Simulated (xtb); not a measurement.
3-silylpropylsilane (C3H12Si2), SMILES [SiH3]CCC[SiH3]. All values are semi-empirical tight-binding results from xtb (GFN2-xTB unless named), good for trends rather than for accurate numbers. Coordinates come from a GFN2-xTB optimisation. Other conformers were not sampled.

Optimised geometry:

```xyz
17

Si     2.0091     0.7956    -0.3279
C      1.0056    -0.1822     0.9586
C      0.1819    -1.3322     0.3855
C     -0.8521    -0.8914    -0.6468
Si    -2.1646     0.3209     0.0047
H      2.6577    -0.1363    -1.2549
H      3.0352     1.5714     0.3736
H      1.1559     1.7164    -1.0830
H      1.6932    -0.5938     1.7020
H      0.3422     0.4961     1.4992
H     -0.3333    -1.8481     1.2026
H      0.8622    -2.0569    -0.0739
H     -0.3352    -0.4486    -1.5009
H     -1.3573    -1.7842    -1.0249
H     -3.2627     0.3790    -0.9637
H     -2.6776    -0.1597     1.2908
H     -1.6151     1.6680     0.1743
```
Charge 0, spin multiplicity 1.

```json
{
 "orbital_gap": "5.69 eV",
 "dipole_moment": "0.46 D",
 "zero_point_energy": "82.1 kcal/mol",
 "G − E(el) at 298.15 K (modified RRHO)": "61.3 kcal/mol",
 "static polarisability (D4 model)": "96.8 bohr³",
 "solvation energy, GFN2-xTB/ALPB(water)": "0.7 kcal/mol",
 "solvation energy, GFN2-xTB/ALPB(thf)": "-4.3 kcal/mol"
}
```

Computed atomic charges and the Wiberg bond orders between heavy atoms:
charges (e) Si1 0.45, C2 -0.16, C3 -0.05, C4 -0.16, Si5 0.45, H6 -0.10, H7 -0.11, H8 -0.10, H9 0.01, H10 0.01, H11 0.01, H12 0.01, H13 0.01, H14 0.02, H15 -0.11, H16 -0.10, H17 -0.10. Bond orders Si1–C2 0.90, C2–C3 1.02, C3–C4 1.02, C4–Si5 0.90.
